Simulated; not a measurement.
A set of 12 reactions (ligand exchange), with CCSD(T)/CBS values in kJ/mol:

```csv
reaction,ΔE
`[CH3][In]([F])[I]` + H–F → `[F][In]([F])[I]` + CH₄,-47.8
`C[O][SnH2][SeH]` + H₂S → `[SH][SnH2][SeH]` + CH₃OH,-38.1
`C=C[SiH](F)F` + `O[SiH2]S` → `F[SiH](F)O[SiH2]S` + `C=C`,-126.8
`N[SiH](N)O[SiH3]` + CH₃OH → `CO[SiH](N)O[SiH3]` + NH₃,-47.4
`C[O][Al]([OH])[O][SiH3]` + `[CH3][AlH][SiH2]S` → `[CH3][AlH][SiH2]S[SiH3]` + `C[O][Al]([OH])[OH]`,26.7
`B[BH][GeH3]` + `[OH][AlH2]` → `BB[O][AlH2]` + GeH₄,-111.5
`[CH3][InH][PH2]` + CH₃OH → `C[O][InH][CH3]` + PH₃,14.6
`BB(C)OC` + `O[SiH](O)F` → `BO[SiH](O)F` + `CBOC`,-161.5
`C[SiH2]C[SiH2]F` + `[NH2][GeH3]` → `C[SiH2][NH][GeH3]` + `C[SiH2]F`,-55.2
`C[B](C)[SnH3]` + `O=CO` → `CB(C)OC=O` + `[SnH4]`,-111.9
`CCSB(O)O` + NH₃ → `NB(O)O` + `CCS`,-23.6
`O=C=[N][InH][Cl]` + `CC(C)N` → `CC(C)[NH][InH][Cl]` + `N=C=O`,44.2
```

Gas-phase electronic energies from the program, PBE0-D4/def2-TZVP geometries. CCSD(T)/CBS adds triple-zeta CCSD(T) − MP2 to the extrapolated MP2 energy (def2 sets, frozen cores). This one scheme is used for every species. Functionals use def2-TZVPP. B3LYP here is the variant with VWN-RPA as its local correlation; programs differ in this. Elements past krypton have def2 core potentials. For Ge, I, In, Se, Sn outer-core shells are correlated without core-valence functions, which leaves a few kJ/mol of doubt a bond. Scalar relativity is left out up to krypton. One conformer a species, not always the lowest. Close contacts that the SMILES don't draw, and that count in the energies: H···Al 1.98 Å in `[CH3][AlH][SiH2]S[SiH3]`.

Give the mean, mean absolute and largest difference (level minus CCSD(T)/CBS, kJ/mol) for: PBE-D4, PBE0-D4, B3LYP-D4, ωB97X-V, PBE, r2SCAN, PBE0, B3LYP, MP2/def2-TZVPP, HF/def2-QZVPP, MP2/def2-QZVPP, SCS-MP2/def2-QZVPP, MP2/CBS(def2), CCSD/CBS(def2). (Estimate.)

Computed: 
| level | mean | mean absolute | largest |
| --- | --- | --- | --- |
| PBE-D4 | 2.8 | 9.0 | -21.7 |
| PBE0-D4 | 2.1 | 6.2 | -14.7 |
| B3LYP-D4 | -2.2 | 3.5 | -10.1 |
| ωB97X-V | -1.0 | 4.0 | -11.9 |
| PBE | 3.1 | 7.8 | 18.1 |
| r2SCAN | -0.7 | 3.6 | -12.5 |
| PBE0 | 2.3 | 6.3 | 13.6 |
| B3LYP | -1.7 | 7.0 | 20.7 |
| MP2/def2-TZVPP | -0.2 | 2.8 | 8.3 |
| HF/def2-QZVPP | -6.2 | 21.7 | 54.5 |
| MP2/def2-QZVPP | -0.4 | 2.3 | 5.8 |
| SCS-MP2/def2-QZVPP | -1.8 | 4.3 | -9.7 |
| MP2/CBS(def2) | -0.1 | 2.7 | -5.8 |
| CCSD/CBS(def2) | -0.2 | 2.7 | 8.8 |

The largest T1 diagnostic in the set is 0.018, for `N=C=O` (customary mark 0.02).

CCSD(T)/CBS is a level of theory with its own doubt, and the functionals carry their triple-zeta basis error, so these figures describe this set and don't rank the functionals.

Wall-clock times of runs on species here (2 to 15 atoms): PBE-D4/def2-TZVPP single point (45 runs), 0.2 to 12 s each on 2 to 4 threads, plus one NVIDIA H100 GPU for 5 of the runs; wB97X-V/def2-TZVPP single point (45 runs), 0.4 to 18 s each on 2 to 4 threads, plus one NVIDIA H100 GPU for 5 of the runs; MP2/def2-QZVPP single point (31 runs), 3.1 to 42 s each on 2 to 4 threads, plus one NVIDIA H100 GPU for 6 of the runs; PBE0-D4/def2-TZVP vibrational analysis (36 runs), 1.2 s to 7.6 min each on 2 to 4 threads, plus one NVIDIA H100 GPU for one of the runs. They ran on various AMD EPYC, Arm Neoverse and Intel Xeon processors (where recorded). Some hosts and some GPUs were shared, and the program was a development build.
